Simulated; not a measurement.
All-electron atom: Am in [Rn] 5f7 7s2. Method: Dirac Kohn-Sham, PBE, spin-unpolarised, spherical densities, finite nucleus; open shells fill j = l - 1/2 first; Fermi nuclear charge, rms radius 5.9048 fm; computed with a radial shooting solver on a logarithmic mesh with Libxc functionals.

Unscreened Slater integrals over Kohn-Sham orbitals (eV). Large and small components are both included.

integral,value
"F0(5f7/2,5f7/2)",17.876
"F2(5f7/2,5f7/2)",8.5347
"F4(5f7/2,5f7/2)",5.4740
"F6(5f7/2,5f7/2)",3.9857
"F0(5f7/2,5f5/2)",18.272
"F2(5f7/2,5f5/2)",8.7568
"F4(5f7/2,5f5/2)",5.6254
"G2(5f7/2,5f5/2)",8.7451
"G4(5f7/2,5f5/2)",5.6196
"G6(5f7/2,5f5/2)",4.0950
"F0(5f7/2,7s1/2)",7.5924
"G3(5f7/2,7s1/2)",0.53333
"F0(5f7/2,6p3/2)",14.787
"F2(5f7/2,6p3/2)",6.5366
"G2(5f7/2,6p3/2)",4.5728
"G4(5f7/2,6p3/2)",3.2943
"F0(5f5/2,5f5/2)",18.687
"F2(5f5/2,5f5/2)",8.9995
"F4(5f5/2,5f5/2)",5.7924
"F0(5f5/2,7s1/2)",7.6288
"G3(5f5/2,7s1/2)",0.47457
"F0(5f5/2,6p3/2)",15.008
"F2(5f5/2,6p3/2)",6.5407
"G2(5f5/2,6p3/2)",4.4351
"G4(5f5/2,6p3/2)",3.2190
"F0(7s1/2,7s1/2)",6.0033
"F0(7s1/2,6p3/2)",7.4348
"G1(7s1/2,6p3/2)",0.82823
"F0(6p3/2,6p3/2)",13.414
"F2(6p3/2,6p3/2)",7.2881

Cost: the calculation behind this needed 0.21 s of wall time on one thread (processor not recorded).
